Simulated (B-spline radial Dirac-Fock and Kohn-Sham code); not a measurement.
Radiative decay of the 2p1/2 hole in Cm⁶⁺

System: the Cm⁶⁺ ion, 1s2 2s2 2p6 3s2 3p6 3d10 4s2 4p6 4d10 4f14 5s2 5p6 5d10 5f4 6s2 6p6, inside a Watson sphere of charge -6 and radius 1.8 Å (a model of the Madelung potential; inside it an electron's potential energy is raised by 48.0 eV).

The run's input, task.json:

```json
{"items": [{
  "Z": 96,
  "q": 6,
  "cfg": [[1, 0, 2], [2, 0, 2], [2, 1, 6], [3, 0, 2], [3, 1, 6], [3, 2, 10], [4, 0, 2], [4, 1, 6], [4, 2, 10], [4, 3, 14], [5, 0, 2], [5, 1, 6], [5, 2, 10], [5, 3, 4], [6, 0, 2], [6, 1, 6]],
  "A": 247,
  "rrms": 5.8153,
  "watson": [-6, 1.8],
  "do": ["binding", "quiet", "decay"],
  "holes": ["K", "L1", "L2", "L3", "M1", "M2", "M3", "M4", "M5", "N1", "N2", "N3", "N4", "N5", "N6", "N7"]
}]}
```

Launch: `python xray_run.py task.json out`

The computed values come from a radial B-spline solver: one-electron (LDA, Dirac) transition rates at Dirac-Fock energies.

| line | multipole | energy (eV) | width (meV) | share (%) |
| --- | --- | --- | --- | --- |
| Lη | E1 | 17305.2 | 111 | 2.11 |
| L2-M3 | E2 | 18803.8 | 6.13 | 0.117 |
| Lβ1 | E1 | 19423.8 | 3960 | 75.4 |
| Lγ5 | E1 | 21959.6 | 30.7 | 0.586 |
| L2-N3 | E2 | 22437.9 | 1.91 | 0.0365 |
| Lγ1 | E1 | 22727.1 | 924 | 17.6 |
| L2-N6 | E2 | 23163.2 | 6.50 | 0.124 |
| L2-O1 | E1 | 23263.4 | 8.36 | 0.159 |
| Lγ6 | E1 | 23526.9 | 199 | 3.80 |
| L2-P1 | E1 | 23608.4 | 1.98 | 0.0378 |

The listed lines hold 100.0 % of the radiative rate. The radiative width is 5.25 eV in the length form and 5.38 eV in the velocity form; the two differ because the transition energies are not eigenvalue differences of the potential that gave the orbitals.
